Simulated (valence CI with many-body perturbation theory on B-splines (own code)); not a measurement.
## Run record, Db24+

Computed by valence CI with perturbative core correlation (CI+MBPT): three valence electrons over a frozen Dirac-Fock core [Xe] 4f14 5d10, radial functions for each j: 7 s, 7 p, 7 d, 7 f, 4 g, 2 h, with the one-electron correlation potential Σ1 (screened to all orders), the two-electron term Σ2, the three-electron term Σ3, Breit, model QED; selected single and double excitations, second order for the rest, scaled by the run's own slope (own B-spline code, finite nucleus).

Command, and the settings that its task file holds:

```sh
python run_cv.py task.json out
```

```
atom Db  Z=105  mass_number=268  rms_radius_fm=5.9599
core [Xe] 4f14 5d10
valence 5f1 6s2
avg = 1
basis = M
beyond = 1
breit = 1
cap = 32000
capref = 2200
cscale = 1
de = 0.0
dress = 0
eps = 2e-08
extrap = 1
h = 0.27
hh = 1
l2 = 3
lcore = 6
maxit = 60
n2 = 5
natural = 1
nlev = 190
nno = [4, 4, 4, 5, 3, 2]
nroot = 40
nsp = [3, 3, 3, 2, 1, 0]
pt2 = 1
qed = 1
rpa = 1
s1 = 1
s2 = 1
s3 = 1
screen = 1
tol = 2e-05
whole = 1
```

Task: Roughly how long does this run take on one core of Intel(R) Xeon(R) Processor @ 2.30GHz, and how much memory?

Result: 110 s on 1 thread of Intel(R) Xeon(R) Processor @ 2.30GHz (shared host), peak memory 0.73 GiB.

Log. The first blocks belong to the next ion, which gives the ionisation energy. Fields: 2J, parity (1 odd), roots, reference size, generating configurations, candidates as configurations/state functions, variational space P, stored matrix elements, Davidson steps; e2 is the range of second-order energies in hartree. The first line gives the box (bohr), its intervals, the orbitals and the steps of their self-consistent field. Window is the range of levels sought, series limit the energy at which the first omitted orbital would enter, core excitation an estimate of the first excitation out of the core, left out the lowest levels not solved, and shifts from estimates the range by which levels moved from their first estimate, all in cm⁻¹.

```
rmax 7.5 intervals 60 orbitals 61 references ['5f 6s2', '5f2 6s', '5f3', '6s2 6p', '5f 6s 6p'] scf 4 t 1.4
2J=0 par=0 roots 2 ref 15 generators 4 cand 207/207 P 211/211 nnz 0 it 0
2J=0 par=0 roots 2 ref 15 generators 8 cand 11/11 P 219/219 nnz 0 it 0
   second order: generators 13 cand 3/3 e2 -0.00000 -0.00000
2J=4 par=1 roots 2 ref 46 generators 2 cand 630/630 P 524/524 nnz 0 it 0
2J=4 par=1 roots 2 ref 46 generators 8 cand 152/152 P 617/617 nnz 0 it 0
   second order: generators 12 cand 59/59 e2 -0.00000 -0.00000
2J=6 par=1 roots 2 ref 43 generators 2 cand 668/668 P 609/609 nnz 0 it 0
2J=6 par=1 roots 2 ref 43 generators 8 cand 102/102 P 673/673 nnz 0 it 0
   second order: generators 14 cand 38/38 e2 -0.00000 -0.00000
reference levels 1464, estimated 633, window 1224739 1/cm; series limit 2467852, core excitation 1355238
2J=5 par=1 roots 30 ref 119 generators 24 cand 5703/16522 P 2401/6400 nnz 6.1e+06 it 6
2J=5 par=1 roots 30 ref 119 generators 63 cand 6064/18166 P 4929/13267 nnz 2e+07 it 8
   second order: generators 100 cand 6795/20398 e2 -0.00003 -0.00000
2J=7 par=0 roots 14 ref 148 generators 16 cand 4946/14273 P 2176/6474 nnz 6e+06 it 4
2J=7 par=0 roots 14 ref 148 generators 39 cand 6142/19499 P 4302/12399 nnz 1.9e+07 it 7
   second order: generators 71 cand 6367/21264 e2 -0.00002 -0.00000
2J=9 par=0 roots 10 ref 127 generators 16 cand 5249/15374 P 2191/6399 nnz 6e+06 it 4
2J=9 par=0 roots 10 ref 127 generators 35 cand 5611/17623 P 3741/10809 nnz 1.5e+07 it 5
   second order: generators 62 cand 5718/18379 e2 -0.00002 -0.00000
2J=7 par=1 roots 31 ref 119 generators 23 cand 5745/17782 P 2233/6398 nnz 6.2e+06 it 6
2J=7 par=1 roots 31 ref 119 generators 63 cand 6131/19610 P 4904/14000 nnz 2.3e+07 it 7
   second order: generators 102 cand 7589/24107 e2 -0.00003 -0.00000
2J=3 par=0 roots 13 ref 114 generators 20 cand 4612/10889 P 2858/6398 nnz 5.2e+06 it 5
2J=3 par=0 roots 13 ref 114 generators 48 cand 5558/13646 P 4266/9822 nnz 1.1e+07 it 5
   second order: generators 77 cand 7130/17367 e2 -0.00002 -0.00000
2J=5 par=0 roots 16 ref 146 generators 21 cand 4965/13698 P 2390/6400 nnz 5.6e+06 it 4
2J=5 par=0 roots 16 ref 146 generators 50 cand 6592/19086 P 4620/12451 nnz 1.8e+07 it 9
   second order: generators 89 cand 8005/23524 e2 -0.00002 -0.00000
2J=11 par=0 roots 6 ref 91 generators 9 cand 4012/10541 P 2239/6280 nnz 6.2e+06 it 4
...
2J=1 par=1 roots 13 ref 58 generators 46 cand 3476/5743 P 3850/5985 nnz 4.1e+06 it 5
   second order: generators 74 cand 5761/9191 e2 -0.00001 -0.00000
2J=17 par=1 roots 2 ref 8 generators 2 cand 815/1850 P 804/1726 nnz 0 it 4
2J=17 par=1 roots 2 ref 8 generators 2 cand 578/1300 P 1040/2292 nnz 0 it 4
   second order: generators 10 cand 2125/4698 e2 -0.00001 -0.00000
2J=15 par=0 roots 1 ref 32 generators 5 cand 1659/3818 P 1307/3099 nnz 1.7e+06 it 3
2J=15 par=0 roots 1 ref 32 generators 9 cand 1760/4263 P 1570/3692 nnz 2.4e+06 it 3
   second order: generators 18 cand 2812/6696 e2 -0.00001 -0.00001
left out: unestimated 1770215, estimated 1299471, shifts from estimates -11 to 14
operators 7.4
```

The Davidson iterations converged.

No measured levels were compared; by estimate terms of the open shell hold to a few per cent of their energy, and close levels can change places; configurations with another count of f electrons can be misplaced by thousands of cm⁻¹. Excitations out of the core, of the other parity, are not computed and may begin above about 134 eV (a cautious bound); beyond it only levels of the ground parity were kept, without lifetimes. The start configuration was taken from a lighter ion of the sequence.

* Valence energy: -66.69372 hartree
* Ionisation energy: 576.6 eV
* Reference configurations for the orbitals: 5f 6s2, 5f2 6s, 5f3, 6s2 6p, 5f 6s 6p
* Radial orbitals: 61
* Box radius: 7.538 bohr
* Largest variational space: 14000
* Lowest levels: (5f5/2 6s^2) J=5/2 0.0, (5f5/2^2 6s) J=7/2 31040, (5f5/2^2 6s) J=9/2 39130, (5f7/2 6s^2) J=7/2 42114, (5f5/2^2 6s) J=3/2 44519, (5f5/2^2 6s) J=5/2 50757, (5f5/2 5f7/2 6s) J=11/2 [a] 72904, (5f5/2 5f7/2 6s) J=9/2 [a] 76333, (5f5/2 5f7/2 6s) J=7/2 [a] 77845, (5f5/2^2 6s) J=1/2 83660, (5f5/2 5f7/2 6s) J=9/2 [b] 85343, (5f5/2 5f7/2 6s) J=5/2 [a] 86852, (5f5/2^3) J=9/2 87165, (5f5/2 5f7/2 6s) J=7/2 [b] 89401 cm⁻¹

Levels are named by their leading jj configuration (3d3/2^4 stands for four electrons in 3d with j = 3/2), which in mixed levels can hold well under half, so a name can repeat and another be missing. Letters in brackets count levels of one name in rising energy.
